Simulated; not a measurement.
Results of a calculation; reference values are marked as such.
All-electron atom: Mg V in [He] 2s2 2p4. Level of theory: Dirac Kohn-Sham, PBE, spin-unpolarised, spherical densities, finite nucleus; open shells are shared between the two j in proportion to 2j + 1; Fermi nuclear charge, rms radius 3.057 fm (a radial shooting solver on a logarithmic mesh with Libxc functionals).

Normalised radial functions P(r) = r R(r) (large component), r in bohr:

```
   r/bohr * 2s1/2, o 2p1/2, + 2p3/2 (the largest magnitude, 1.29, reaches the edge; | marks zero, & curves that meet)
  0.01249                             &    *
  0.01385                             &    *
  0.01525                             &     *
  0.01692                             &     *
  0.01863                             &      *
  0.02067                             &      *
  0.02275                             |&      *
  0.02525                             |&      *
  0.02779                             |&       *
  0.03083                             |&        *
  0.03394                             |&        *
  0.03736                             |&         *
  0.04146                             | &        *
  0.04563                             | &         *
  0.05063                             | &         *
  0.05574                             |  &        *
  0.06185                             |  &         *
  0.06808                             |   &        *
  0.07554                             |    &      *
  0.08315                             |    &      *
  0.09226                             |     &    *
   0.1016                             |      &   *
   0.1127                             |       &*
    0.124                             |       *+o
   0.1376                             |     *    &
   0.1515                             |   *       &
   0.1681                             | *           &
   0.1851                            *|              &
   0.2053                         *   |                &
    0.226                      *      |                  &
   0.2508                  *          |                   &
   0.2761               *             |                     &
   0.3039            *                |                      &
   0.3372         *                   |                       &
   0.3712      *                      |                        &
   0.4118    *                        |                         &
   0.4533   *                         |                         &
    0.503  *                          |                         &
   0.5537  *                          |                        &
   0.6144   *                         |                       &
   0.6763    *                        |                     &
   0.7504      *                      |                   &
    0.826         *                   |                 &
   0.9166            *                |               &
    1.009               *             |            &
    1.119                  *          |          &
    1.232                    *        |        &
    1.367                       *     |     &
    1.505                         *   |    &
     1.67                          *  |  &
    1.838                           * | &
     2.04                            *|&
    2.245                            *|&
```

2s1/2: eigenvalue -160.74 eV, 1 radial node at r = 0.178 bohr, <r> = 0.649 bohr, 90 % of the charge inside 1.02 bohr. 2p1/2: eigenvalue -129.07 eV, 0 radial nodes, <r> = 0.605 bohr, 90 % of the charge inside 1.01 bohr. 2p3/2: eigenvalue -128.71 eV, 0 radial nodes, <r> = 0.607 bohr, 90 % of the charge inside 1.01 bohr.

The run behind this needed 0.02 s on one thread (processor not recorded).
